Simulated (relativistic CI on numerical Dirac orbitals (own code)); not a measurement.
Calculated at this level of theory: Dirac-Coulomb-Breit CI, separate exchange-only KLI orbitals for each configuration, a model potential for QED, unscaled Slater integrals (own radial code, finite nucleus).

The strongest absorption lines from the ground level of an ion, among the configurations computed and to levels below about 4970 eV (vacuum wavelength in nm, gf): 0.43140 (0.11), 0.61385 (0.054), 0.66573 (0.041), 0.67545 (1.5), 0.77993 (0.75), 1.9763 (2.7), 2.5283 (0.73), 3.1122 (0.0058).

Question: Which ion is it?
A. Mt LXIV
B. Mc LXX
C. Mc LXVIII
D. Lr LVIII

Answer: B. Mc LXX has 46 electrons and the ground level 4s2 4p6 4d10 1S_0; the strongest line goes to 4s2 4p6 4d9 4f 1P°_1. The pattern of lines fixes the number of electrons, and along that sequence the line energies rise steadily with the charge (about as its square where n changes within one kind of shell, about linearly where n is kept but much faster in heavy ions where fine structure, which grows about as Z⁴, sets the gap, and irregularly where shells cross), which fixes Z. Configurations outside the model, such as inner-shell arrays, can give stronger lines. At this charge energies of transitions that change n are usually good to better than 1 %, and those within a shell (Δn = 0) to a few per cent.

LS names give the leading component of a level, which can be under half, so a name can repeat, a term be missing and a line seem to break the LS rules.

Time and hardware: the calculation behind this needed 1.4 s (wall time) on one thread of Intel Xeon 6975P-C (Granite Rapids). The host was shared, so the time is rough.
